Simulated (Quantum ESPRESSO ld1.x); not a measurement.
Ta3+, configuration [Kr] 4d10 4f14 5s1 5p6 5d2 5f1 (not the ground configuration). All-electron calculation, scalar-relativistic Kohn-Sham, LDA (Slater exchange, VWN5 correlation), spin-polarised, spherical densities, point nucleus; open shells are filled with parallel spins first. Program: ld1.x of Quantum ESPRESSO 7.5.

Normalised radial functions P(r) = r R(r), r in bohr:

r           5s up   4f up    5d up
0.001093   0.0672  0.0000   0.0000
0.001494   0.0846  0.0000   0.0000
0.002041   0.1051  0.0000   0.0000
0.002788   0.1282  0.0000   0.0001
0.003809   0.1523  0.0000   0.0002
0.005203   0.1740  0.0000   0.0004
0.007109   0.1874  0.0000   0.0010
0.009711   0.1832  0.0001   0.0023
0.01327    0.1493  0.0002   0.0053
0.01813    0.0740  0.0007   0.0116
0.02476   -0.0449  0.0020   0.0246
0.03383   -0.1856  0.0059   0.0493
0.04585   -0.2851  0.0162   0.0907
0.06263   -0.2573  0.0429   0.1530
0.08557   -0.0372  0.1046   0.2230
0.1169     0.2858  0.2313   0.2588
0.1597     0.4188  0.4525   0.1935
0.2182     0.0999  0.7639  -0.0115
0.2981    -0.4574  1.0840  -0.2758
0.4072    -0.5724  1.2644  -0.3904
0.5563     0.0694  1.2035  -0.1925
0.76       0.8880  0.9426   0.2463
1.038      1.1346  0.6073   0.6722
1.418      0.7680  0.3141   0.8487
1.922      0.3088  0.1270   0.7232
2.626      0.0656  0.0348   0.4231
3.588      0.0064  0.0057   0.1593
4.902      0.0002  0.0005   0.0336
6.696      0.0000  0.0000   0.0032
9.148      0.0000  0.0000   0.0001
12.5       0.0000  0.0000   0.0000

5s up: eigenvalue -111.71 eV, 4 radial nodes at r = 0.0223, 0.0888, 0.231, 0.543 bohr, <r> = 1.08 bohr, 90 % of the charge inside 1.55 bohr. 4f up: eigenvalue -64.193 eV, 0 radial nodes, <r> = 0.632 bohr, 90 % of the charge inside 1.05 bohr. 5d up: eigenvalue -36.776 eV, 2 radial nodes at r = 0.215, 0.645 bohr, <r> = 1.71 bohr, 90 % of the charge inside 2.57 bohr.

The calculation behind this needed 0.96 s of wall time on one thread of Intel Xeon at 2.6 GHz. The host was shared with other jobs.
